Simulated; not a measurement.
A set of 12 reactions (redistribution), with CCSD(T)/CBS values in kJ/mol:

```tsv
reaction	ΔE
`C[N](C)[Ga]([OH])[Cl]` + `COB(S)OC` → `C[N](C)[Ga]([OH])[SH]` + `COB(Cl)OC`	10.6
`N[SiH]([SiH3])Cl` + `C[NH][In]([F])[F]` → `CN[SiH]([SiH3])Cl` + `[NH2][In]([F])[F]`	-7.1
`[F][Al]([Cl])[Cl]` + `C[S][Zn][F]` → `C[S][Al]([F])[Cl]` + `[F][Zn][Cl]`	4.0
`FBC[SiH3]` + `O=CS[SiH2]O` → `O[SiH2]SBF` + `O=CC[SiH3]`	-29.1
`CB(N)N` + `OCB(F)Br` → `NB(N)O` + `CCB(F)Br`	-158.3
`BNC` + `C[SiH](F)N[SiH3]` → `CNBF` + `C[SiH2]N[SiH3]`	31.6
`FBC[SiH3]` + `[CH3][Al]([F])[CH2]O` → `[CH3][Al]([SiH3])[CH2]O` + `FBCF`	304.5
`NC[SiH2]P` + `[SiH3][AlH][Cl]` → `P[SiH2][AlH][Cl]` + `NC[SiH3]`	-2.3
`[NH2][GeH2][SiH2]Cl` + `CO[SiH](C)N` → `C[SiH](N)[GeH2][NH2]` + `CO[SiH2]Cl`	3.1
`N[SiH2][O][GeH3]` + `BCBCl` → `N[SiH2]CBCl` + `B[O][GeH3]`	-22.7
`[BH2][GeH2][CH3]` + `CB1N=C1C` → `[BH2][GeH]([CH3])[CH3]` + `CB1C=N1`	4.6
`S=C[SiH2][SnH3]` + `O[SiH2]CC[SiH3]` → `[SiH3]C[SiH2]C=S` + `O[SiH2][CH2][SnH3]`	-35.1
```

Calculated with an electronic-structure code (gas phase, PBE0-D4/def2-TZVP geometries, no zero-point term in ΔE). CCSD(T)/CBS adds triple-zeta CCSD(T) − MP2 to the extrapolated MP2 energy (def2 sets, frozen cores). This one scheme is used for every species. Functionals use def2-TZVPP. B3LYP here is the variant with VWN-RPA as its local correlation; programs differ in this. Elements past krypton have def2 core potentials. For Br, Ga, Ge, In, Sn outer-core shells are correlated without core-valence functions, which leaves a few kJ/mol of doubt a bond. Scalar relativity is left out up to krypton. One conformer a species, not always the lowest.

Task: Give the mean, mean absolute and largest difference (level minus CCSD(T)/CBS, kJ/mol) for: PBE-D4, r2SCAN-D4, B3LYP-D4, ωB97X-V, ωB97M-V, PBE, r2SCAN, B3LYP, HF/def2-TZVPP, SCS-MP2/def2-TZVPP, CCSD(T)/def2-TZVPP, HF/def2-QZVPP, MP2/CBS(def2), CCSD/CBS(def2). (Estimate.)

Result: The calculation gave: 
```tsv
level	mean	mean absolute	largest
PBE-D4	0.8	9.2	-27.5
r2SCAN-D4	1.8	4.5	10.5
B3LYP-D4	1.1	4.9	12.1
ωB97X-V	0.1	3.6	-13.5
ωB97M-V	0.4	2.1	3.8
PBE	1.2	9.3	-28.2
r2SCAN	2.0	4.4	10.3
B3LYP	1.9	5.5	15.0
HF/def2-TZVPP	-1.0	7.6	-13.4
SCS-MP2/def2-TZVPP	-0.3	2.2	7.6
CCSD(T)/def2-TZVPP	-1.0	1.4	-4.3
HF/def2-QZVPP	-0.6	7.6	14.7
MP2/CBS(def2)	1.2	3.6	20.9
CCSD/CBS(def2)	0.0	1.2	-3.8
```

The largest T1 diagnostic in the set is 0.016, for `[NH2][In]([F])[F]` (customary mark 0.02).

CCSD(T)/CBS is a level of theory with its own doubt, and the functionals carry their triple-zeta basis error, so these figures describe this set and don't rank the functionals.

Wall times of runs on species here (3 to 15 atoms): PBE-D4/def2-TZVPP single point (47 runs), 0.5 to 6 s each on 2 to 4 threads, plus one NVIDIA H100 GPU for 6 of the runs; wB97X-V/def2-TZVPP single point (47 runs), 1.4 to 28 s each on 2 to 4 threads, plus one NVIDIA H100 GPU for 6 of the runs; CCSD(T)/def2-QZVPP single point (2 runs), 10 to 16 s each on 2 to 4 threads, plus one NVIDIA H100 GPU for one of the runs; PBE0-D4/def2-TZVP vibrational analysis (29 runs), 8 s to 6.6 min each on 2 to 4 threads, plus one NVIDIA H100 GPU for one of the runs. They ran on various AMD EPYC, Arm Neoverse and Intel Xeon processors (where recorded). Some hosts and some GPUs were shared, and the program was a development build.
